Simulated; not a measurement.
Results of a calculation; reference values are marked as such.
Ac3+, 86 electrons, occupied as [Rn].

Code: a radial shooting solver on a logarithmic mesh with Libxc functionals. Model: Dirac Kohn-Sham, PBE, spin-unpolarised, spherical densities, point nucleus.

Energy parts (Ry):
| part | energy |
|---|---|
| total | -51569.6273 |
| kinetic | 62204.2203 |
| electron-nucleus | -132108.7117 |
| Hartree | 19234.8190 |
| exchange-correlation | -899.9548 |

Orbitals (lengths in bohr, moments of r in powers of bohr; <r^-3> diverges for s and p1/2):
orbital  occ.  eigenvalue (Ry)  <r^-3>   <1/r>      <r^2>      <r>  small-component weight
1s1/2       2        -7857.968       -   116.1  0.0002867  0.01432                1.18e-01
2s1/2       2        -1450.343       -   29.12   0.004250  0.05941                2.77e-02
2p1/2       2        -1396.719       -   29.01   0.002950  0.04832                2.78e-02
2p3/2       4        -1157.743   31330   21.93   0.004120  0.05815                2.38e-02
3s1/2       2        -362.7864       -   10.62    0.02749   0.1545                9.44e-03
3p1/2       2        -338.5164       -   10.52    0.02479   0.1455                9.39e-03
3p3/2       4        -283.9452    7660   8.649    0.03097   0.1632                8.21e-03
3d3/2       4        -245.1875    1358   8.552    0.02335   0.1410                8.11e-03
3d5/2       6        -233.9361    1065   8.163    0.02500   0.1463                7.81e-03
4s1/2       2        -91.33339       -   4.541     0.1287   0.3374                3.37e-03
4p1/2       2        -80.52795       -   4.427     0.1290   0.3365                3.27e-03
4p3/2       4        -66.54920    1980   3.785     0.1575   0.3724                2.82e-03
4d3/2       4        -49.24357   326.2   3.600     0.1587   0.3710                2.61e-03
4d5/2       6        -46.65366   249.2   3.464     0.1680   0.3819                2.50e-03
4f5/2       6        -23.97867   59.82   3.180     0.1665   0.3761                2.16e-03
4f7/2       8        -23.32637   56.21   3.129     0.1714   0.3817                2.11e-03
5s1/2       2        -20.83389       -   1.982     0.5711   0.7147                1.04e-03
5p1/2       2        -16.77293       -   1.868     0.6282   0.7479                9.45e-04
5p3/2       4        -13.63724   442.0   1.634     0.7694   0.8278                7.96e-04
5d3/2       4         -7.73151   58.24   1.403      1.014   0.9443                6.11e-04
5d5/2       6         -7.27736   43.89   1.354      1.078   0.9737                5.79e-04
5f5/2       0         -1.54859   3.737  0.7876      3.452    1.683                2.13e-04
5f7/2       0         -1.51048   3.424  0.7693      3.611    1.722                2.04e-04
6s1/2       2         -4.54779       -  0.8306      2.823    1.591                2.46e-04
6p1/2       2         -3.40794       -  0.7351      3.536    1.778                1.96e-04
6p3/2       4         -2.89049   71.67  0.6469      4.402    1.984                1.59e-04
7s1/2       0         -1.49601       -  0.3675      13.43    3.482                5.98e-05

The highest occupied level is 6p3/2 at -39.327 eV. For comparison, the ionisation energy in NIST's Atomic Spectra Database is 45 eV (semi-empirical). In exact Kohn-Sham theory the highest level is minus the ionisation energy, but local and semilocal functionals leave it too shallow, through self-interaction and a potential that decays too fast; potentials with the right tail come closer.

Time and hardware: the run behind this took 0.23 s on one thread (processor not recorded).
